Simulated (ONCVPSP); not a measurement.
# Pseudopotential generation for Rh (Z = 45): ONCV, PBE, scalar-relativistic.

The input file (ONCVPSP 4.0.1):

```
# ATOM AND REFERENCE CONFIGURATION
# atsym  z   nc   nv     iexc    psfile
  Rh 45.00    6    4        4      upf
#
#   n    l    f
    1    0    2.00
    2    0    2.00
    2    1    6.00
    3    0    2.00
    3    1    6.00
    3    2   10.00
    4    0    2.00
    4    1    6.00
    4    2    8.00
    5    0    1.00
#
# PSEUDOPOTENTIAL AND OPTIMIZATION
# lmax
    2
#
#   l,   rc,      ep,       ncon, nbas, qcut
    0    1.75    0.00    4    7    7.30
    1    1.75    0.00    4    7    8.10
    2    1.80    0.00    3    8    9.60
#
# LOCAL POTENTIAL
# lloc, lpopt,  rc(5),   dvloc0
    1    5    1.75    0.00
#
# VANDERBILT-KLEINMAN-BYLANDER PROJECTORs
# l, nproj, debl
    0    2    1.70
    1    0    1.90
    2    2    3.50
#
# MODEL CORE CHARGE
# icmod, fcfact, rcfact
    0    0.00    0.00
#
# LOG DERIVATIVE ANALYSIS
# epsh1, epsh2, depsh
   -5.00    5.00    0.04
#
# OUTPUT GRID
# rlmax, drl
    6.00    0.01
#
# TEST CONFIGURATIONS
# ncnf
    4
# nvcnf
#   n    l    f
    4
    4    0    2.00
    4    1    6.00
    4    2    8.00
    5    0    0.00
#
    4
    4    0    2.00
    4    1    6.00
    4    2    7.00
    5    0    0.00
#
    4
    4    0    2.00
    4    1    6.00
    4    2    6.00
    5    0    0.00
#
    4
    4    0    2.00
    4    1    6.00
    4    2    9.00
    5    0    0.00
#
```

Command:

```bash
oncvpsp.x < Rh.dat > Rh.out
```

The program printed (shortened: citation, most of the input echo, consistency checks and plot data are left out):

```
ONCVPSP  (Optimized Norm-Conservinng Vanderbilt PSeudopotential)
scalar-relativistic version 4.0.1

#   n    l    f        energy (Ha)
    1    0    2.00    -8.4666443E+02
    2    0    2.00    -1.2274522E+02
    2    1    6.00    -1.1000223E+02
    3    0    2.00    -2.1933921E+01
    3    1    6.00    -1.7744592E+01
    3    2   10.00    -1.1047029E+01
    4    0    2.00    -3.0316342E+00
    4    1    6.00    -1.8529359E+00
    4    2    8.00    -2.1830311E-01
    5    0    1.00    -1.5803561E-01

Reference configufation results
  iterations    28
  all-electron total energy (Ha)   -4.78411580D+03

Begin loop to  construct optimized pseudo wave functions
and semi-local pseudopoentials for all angular momenta

Calculating optimized projector #   1

 for l=   0

    Fraction of norm inside rc  0.974588
    Optimizing pswf for qcut=   7.30 a_B^-1,  ecut=  26.67 Ha
    Residual kinetic energy error=  1.23D-06 Ha

    Energy error per electron        Cutoff
         Ha          eV             Ha
         0.01000     0.27211       11.65
         0.00100     0.02721       17.52
         0.00010     0.00272       21.30
         0.00001     0.00027       24.07

Calculating optimized projector #   2

 for l=   0

    Fraction of norm inside rc  0.069270
    Optimizing pswf for qcut=   7.30 a_B^-1,  ecut=  26.67 Ha
    Residual kinetic energy error=  3.25D-06 Ha

    Energy error per electron        Cutoff
         Ha          eV             Ha
         0.01000     0.27211        5.25
         0.00100     0.02721       16.18
         0.00010     0.00272       21.25
         0.00001     0.00027       25.02

Calculating optimized projector #   1

 for l=   1

    Fraction of norm inside rc  0.939434
    Optimizing pswf for qcut=   8.09 a_B^-1,  ecut=  32.73 Ha
    Residual kinetic energy error=  5.93D-08 Ha

    Energy error per electron        Cutoff
         Ha          eV             Ha
         0.01000     0.27211       13.00
         0.00100     0.02721       16.77
         0.00010     0.00272       19.93
         0.00001     0.00027       22.52

   Wellstate for l =  2  n =  6
     eigenvalue =   3.2817
     asymptotic potential =   3.7817
     half-point radius =  3.0603

Calculating optimized projector #   1

 for l=   2

    Fraction of norm inside rc  0.695263
    Optimizing pswf for qcut=   9.59 a_B^-1,  ecut=  45.98 Ha
    Residual kinetic energy error=  2.97D-09 Ha

    Energy error per electron        Cutoff
         Ha          eV             Ha
         0.01000     0.27211       20.08
         0.00100     0.02721       26.09
         0.00010     0.00272       31.21
         0.00001     0.00027       35.57

Calculating optimized projector #   2

 for l=   2

    Fraction of norm inside rc  0.173905
    Optimizing pswf for qcut=   9.59 a_B^-1,  ecut=  45.98 Ha
    Residual kinetic energy error=  6.93D-08 Ha

    Energy error per electron        Cutoff
         Ha          eV             Ha
         0.01000     0.27211       22.36
         0.00100     0.02721       28.42
         0.00010     0.00272       33.96
         0.00001     0.00027       38.52

Construct Vanderbilt / Kleinmman-Bylander projectors

B matrix Hermiticity error, ll=   0
   1   2    2.9481E-04

  Orthonormal projector coefficients  4.4223E+00  4.9201E-01

B matrix Hermiticity error, ll=   2
   1   2   -3.4238E-04

  Orthonormal projector coefficients -1.7566E+00  1.9003E-01

Pseudoatom total energy -110.940544

Diagnostic tests using Vanderbilt-Kleinman-Bylander pseudopotentials
  1 or more projectors used as specified by nproj input data

   l    rcore       rmatch      e in        delta e   norm test  slope test

   0   1.7551608   1.8084513  -3.0316342   0.0000029   1.0002362   1.0002172
   0   1.7551608   1.8084513  -0.1580356   0.0000022   1.0000252   1.0000188

   1   1.7551608   1.8084513  -1.8529359  -0.0000002   0.9999992   0.9999987

   2   1.8084513   1.8633598  -0.2183031  -0.0000033   1.0000976   1.0001013
   2   1.8084513   1.8633598   3.2816969   0.0000712   1.0001122   1.0001122

 Testing for bound ghosts
   n   l    E NL Schr. Eq   E Basis Diag.   E Cutoff

   1   0       -3.031631       -3.031631     62.02
   2   0       -0.158033       -0.110516     62.02

   3   2       -0.218306       -0.216262    105.37

 Testing for highly-localized positive-energy ghosts
       l    <radius>/rc     E Basis Diag.   E Cutoff

Test configuration 0

   n   l     f        eae           eps        diff
   1   0  2.0000 -846.66443137
   2   0  2.0000 -122.74521940
   2   1  6.0000 -110.00223373
   3   0  2.0000  -21.93392133
   3   1  6.0000  -17.74459248
   3   2 10.0000  -11.04702921
   4   0  2.0000   -3.03163420   -3.03163127    2.93D-06
   4   1  6.0000   -1.85293593   -1.85293617   -2.48D-07
   4   2  8.0000   -0.21830311   -0.21830637   -3.26D-06
   5   0  1.0000   -0.15803561   -0.15803344    2.17D-06

    Total energies and differences
      AE_ref= -4.78411580D+03  AE_tst= -4.78411580D+03  dif=  0.00D+00
      PS_ref= -1.10940544D+02  PS_tst= -1.10940544D+02  dif= -7.53D-13
      PSP excitation error=  7.53D-13

Test configuration 1

   n   l     f        eae           eps        diff
   1   0  2.0000 -846.94630704
   2   0  2.0000 -123.02301999
   2   1  6.0000 -110.28026794
   3   0  2.0000  -22.21299883
   3   1  6.0000  -18.02365717
   3   2 10.0000  -11.32575682
   4   0  2.0000   -3.31425982   -3.31495399   -6.94D-04
   4   1  6.0000   -2.13680404   -2.13716875   -3.65D-04
   4   2  8.0000   -0.49917926   -0.49918598   -6.71D-06

    Total energies and differences
      AE_ref= -4.78411580D+03  AE_tst= -4.78384162D+03  dif=  2.74D-01
      PS_ref= -1.10940544D+02  PS_tst= -1.10666304D+02  dif=  2.74D-01
      PSP excitation error= -6.35D-05

Test configuration 2

   n   l     f        eae           eps        diff
   1   0  2.0000 -847.44332071
   2   0  2.0000 -123.52424957
   2   1  6.0000 -110.78120027
   3   0  2.0000  -22.71197335
   3   1  6.0000  -18.52263281
   3   2 10.0000  -11.82520781
   4   0  2.0000   -3.80192048   -3.80183395    8.65D-05
   4   1  6.0000   -2.61818123   -2.61810456    7.67D-05
   4   2  7.0000   -0.94601852   -0.94587887    1.40D-04

    Total energies and differences
      AE_ref= -4.78411580D+03  AE_tst= -4.78312461D+03  dif=  9.91D-01
      PS_ref= -1.10940544D+02  PS_tst= -1.09949299D+02  dif=  9.91D-01
      PSP excitation error= -6.14D-05

Test configuration 3

   n   l     f        eae           eps        diff
   1   0  2.0000 -848.02092961
   2   0  2.0000 -124.10800311
   2   1  6.0000 -111.36462100
   3   0  2.0000  -23.28973622
   3   1  6.0000  -19.10038942
   3   2 10.0000  -12.40391671
   4   0  2.0000   -4.35619855   -4.35497623    1.22D-03
   4   1  6.0000   -3.16315830   -3.16215102    1.01D-03
   4   2  6.0000   -1.45200915   -1.45111422    8.95D-04

    Total energies and differences
      AE_ref= -4.78411580D+03  AE_tst= -4.78193008D+03  dif=  2.19D+00
      PS_ref= -1.10940544D+02  PS_tst= -1.08755121D+02  dif=  2.19D+00
      PSP excitation error=  2.89D-04

Test configuration 4

   n   l     f        eae           eps        diff
   1   0  2.0000 -846.55109543
   2   0  2.0000 -122.62577161
   2   1  6.0000 -109.88321791
   3   0  2.0000  -21.81536500
   3   1  6.0000  -17.62601822
   3   2 10.0000  -10.92802931
   4   0  2.0000   -2.91831728   -2.91956662   -1.25D-03
   4   1  6.0000   -1.74378417   -1.74435985   -5.76D-04
   4   2  9.0000   -0.13206265   -0.13202473    3.79D-05

    Total energies and differences
      AE_ref= -4.78411580D+03  AE_tst= -4.78414921D+03  dif= -3.34D-02
      PS_ref= -1.10940544D+02  PS_tst= -1.10973873D+02  dif= -3.33D-02
      PSP excitation error= -8.58D-05
```

The run took about 3.9 s on one core of a shared server CPU.
